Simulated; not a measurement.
Values are calculated unless marked as measured or tabulated.
All-electron atom: Se4+ in [Ar] 3d10 4s2. Level of theory: scalar-relativistic Kohn-Sham, LB94 model potential, spin-polarised, spherical densities, finite nucleus; Fermi nuclear charge, rms radius 4.14 fm (a radial shooting solver on a logarithmic mesh with Libxc functionals).

Normalised radial functions P(r) = r R(r), r in bohr:

```
   r/bohr * 3d, o 4s, + 4p (the largest magnitude, 1.24, reaches the edge; | marks zero, & curves that meet)
 0.002481                             &o
 0.003701                             &o
 0.005477                             & o
 0.008106                             &  o
    0.012                             &  o
  0.01775                             *+  o
  0.02628                             * + o
  0.03889                             |* &
  0.05755                             o*  +
  0.08517                         o   |  *  +
    0.126                      o      |    +  *
    0.188                         o   |+            *
   0.2783                        +    |   o                 *
   0.4118                    +        |         o                *
   0.6095                        +    |    o                   *
    0.902                  o          |      +         *
    1.335         o                   |      *          +
    1.976              o              | *             +
    2.924                        o    *      +
    4.327                             &+
```

3d: eigenvalue -116.24 eV, 0 radial nodes, <r> = 0.620 bohr, 90 % of the charge inside 1.02 bohr. 4s: eigenvalue -70.578 eV, 3 radial nodes at r = 0.0564, 0.231, 0.694 bohr, <r> = 1.55 bohr, 90 % of the charge inside 2.26 bohr. 4p (empty): eigenvalue -56.409 eV, 2 radial nodes at r = 0.207, 0.725 bohr, <r> = 1.75 bohr, 90 % of the charge inside 2.56 bohr.

Time and hardware: the run behind this took 4 s on one thread (processor not recorded).
